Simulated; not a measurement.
Reaction (ligand exchange at a Ge–C bond): `OC[CH2][GeH3]` + `N[SiH](F)Cl` → `F[SiH](Cl)[NH][GeH3]` + ethanol

Computed with an electronic-structure code on PBE0-D4/def2-TZVP structures; ΔE is electronic, products minus reactants. CCSD(T)/CBS adds triple-zeta CCSD(T) − MP2 to the extrapolated MP2 energy (def2 sets, frozen cores). Functionals use def2-TZVPP. For Ge outer-core shells are correlated without core-valence functions, which leaves a few kJ/mol of doubt a bond. Scalar relativity is left out up to krypton. Each species was taken in one conformer, which may not be the lowest.

`OC[CH2][GeH3]`:

Cartesian coordinates in Å:
```
O 1.808 -0.848 1.261
C 0.964 0.088 0.615
C -0.167 -0.667 -0.037
Ge -1.428 0.500 -0.979
H 2.531 -0.372 1.678
H 1.524 0.654 -0.143
H 0.565 0.813 1.339
H -0.719 -1.232 0.720
H 0.234 -1.390 -0.752
H -0.706 1.282 -2.091
H -2.550 -0.340 -1.610
H -2.055 1.512 -0.002
```

`N[SiH](F)Cl`:

```xyz
7

N    -0.635    0.453    0.736
Si    0.463   -0.229   -0.346
F     0.639    0.579   -1.707
Cl   -0.241   -2.068   -0.878
H    -1.628    0.317    0.650
H    -0.401    1.262    1.288
H     1.803   -0.315    0.257
```

`F[SiH](Cl)[NH][GeH3]`:

```xyz
10

F     0.214    2.184    1.319
Si    0.742    1.318    0.090
Cl    2.754    1.665    0.002
N     0.464   -0.336    0.266
Ge   -1.049   -1.274   -0.236
H     0.064    1.836   -1.110
H     1.142   -0.865    0.795
H    -1.899   -0.294   -1.052
H    -1.809   -1.752    1.011
H    -0.623   -2.483   -1.083
```

`CCO`:

Z-matrix (Å, degrees):
```
C
C 1 1.513
H 1 1.092 2 110.6
H 1 1.093 2 110.8 3 120.4
H 1 1.095 2 111.1 3 -120.1
O 2 1.413 1 112.9 3 56.8
H 2 1.099 1 110.2 3 -178.8
H 2 1.093 1 110.3 3 -60.9
H 6 0.961 2 108.2 1 58.8
```

```tsv
level	ΔE (kJ/mol)
ωB97M-V	-27.8
MP2/def2-TZVPP	-29.4
SCS-MP2/def2-TZVPP	-32.9
CCSD/CBS(def2)	-27.2
```

**Question.** What does CCSD(T)/CBS give? (An estimate is asked.)

**Answer.** The program gave: -26.8 kJ/mol. The listed levels differ from it by -1.0, -2.6, -6.1, -0.4 kJ/mol.

Largest T1 diagnostic among the species: 0.011.

In def2-TZVPP, CCSD(T) changes the Hartree–Fock value by +9.8 kJ/mol (the triples alone add +0.4 kJ/mol) and MP2 changes it by +10.7 kJ/mol.

CCSD(T)/CBS has its own doubt, a few kJ/mol and more with outer-core shells, so smaller differences from it don't rank the levels.

Wall-clock times of runs on species here (7 to 12 atoms): PBE0-D4/def2-TZVPP single point (4 runs), 2.2 to 13 s each on 2 to 4 threads; B97M-V/def2-TZVPP single point (2 runs), 5.5 to 13 s each on 2 threads; wB97M-V/def2-TZVPP single point (4 runs), 7 to 19 s each on 2 to 4 threads; PBE0-D4/def2-TZVP relaxation (4 runs), 14 to 86 s each on 2 to 4 threads; PBE0-D4/def2-TZVP vibrational analysis (2 runs), 63 s to 2.3 min each on 2 threads; CCSD(T)/def2-TZVPP single point (4 runs), 30 s to 6.2 min each on 2 to 4 threads. The processor was Arm Neoverse V1 (where recorded). Some hosts were shared, so the times are rough. The program was a development build.
